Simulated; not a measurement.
Reactions of H6SeSi2, SMILES `[SiH3][SiH2][SeH]`.

Computed with an electronic-structure code on PBE0-D4/def2-TZVP structures; ΔE is electronic, products minus reactants. CCSD(T)/CBS adds triple-zeta CCSD(T) − MP2 to the extrapolated MP2 energy (def2 sets, frozen cores). This one scheme is used for every species. Functionals use def2-TZVPP. For Se outer-core shells are correlated without core-valence functions, which leaves a few kJ/mol of doubt a bond. Scalar relativity is left out up to krypton. One conformer a species, not always the lowest.

```json
{"reaction": "`[SiH3][SiH2][SeH]` + `C[SiH](O)F` → `C[SiH](F)[SeH]` + `O[SiH2][SiH3]`", "PBE0-D4 (kJ/mol)": "32"}
{"reaction": "`[SiH3][SiH2][SeH]` + `B[SeH]` → `B[Se][SiH2][SiH3]` + H₂Se", "PBE0-D4 (kJ/mol)": "4"}
{"reaction": "`[SiH3][SiH2][SeH]` + `B[SiH2]C=O` → `B[SiH2][SiH2][SiH3]` + `O=C[SeH]`", "PBE0-D4 (kJ/mol)": "13"}
{"reaction": "`[SiH3][SiH2][SeH]` + `C[SiH2]N` → `C[SiH](N)[SeH]` + `[SiH3][SiH3]`", "PBE0-D4 (kJ/mol)": "-14"}
{"reaction": "`[SiH3][SiH2][SeH]` + `CC=O` → `CC(=O)[SiH3]` + `[SiH3][SeH]`", "PBE0-D4 (kJ/mol)": "37"}
{"reaction": "`[SiH3][SiH2][SeH]` + `[CH2]1[AlH][SiH2]1` → `[SeH][SiH]1[CH2][AlH]1` + `[SiH3][SiH3]`", "PBE0-D4 (kJ/mol)": "-10"}
{"reaction": "`[SiH3][SiH2][SeH]` + `O[SiH2]C(O)O` → `O[SiH2][SeH]` + `OC(O)[SiH2][SiH3]`", "PBE0-D4 (kJ/mol)": "2"}
{"reaction": "`[SiH3][SiH2][SeH]` + `CC=C=N` → `C[SiH2][SiH2][SeH]` + `C=C=N`", "PBE0-D4 (kJ/mol)": "-41"}
{"reaction": "`[SiH3][SiH2][SeH]` + `CCB(F)S` → `FB(S)[SiH2][SiH3]` + `CC[SeH]`", "PBE0-D4 (kJ/mol)": "121"}
{"reaction": "`[SiH3][SiH2][SeH]` + `CCB(O)S` → `OB(S)[SiH2][SiH3]` + `CC[SeH]`", "PBE0-D4 (kJ/mol)": "115"}
```

Q: Give the CCSD(T)/CBS values in the same order. (An estimate is asked.)

A: Computed: 32, 4, 29, -13, 28, -9, 3, -41, 124, 118 kJ/mol.

Largest T1 diagnostic: 0.016, for `B[SiH2]C=O`.

Wall times of runs on species here (3 to 13 atoms): PBE0-D4/def2-TZVPP single point (29 runs), 0.56 to 4.7 s each on 2 to 4 threads; PBE0-D4/def2-TZVP relaxation (29 runs), 3.7 s to 1.9 min each on 2 to 4 threads; CCSD(T)/def2-TZVPP single point (29 runs), 1.4 s to 5.5 min each on 2 to 4 threads, plus one NVIDIA H100 GPU for one of the runs; PBE0-D4/def2-TZVP vibrational analysis (23 runs), 4.5 s to 3 min each on 2 to 4 threads. They ran on various AMD EPYC, Arm Neoverse and Intel Xeon processors (where recorded). Some hosts and some GPUs were shared, so the times are rough. The program was a development build.
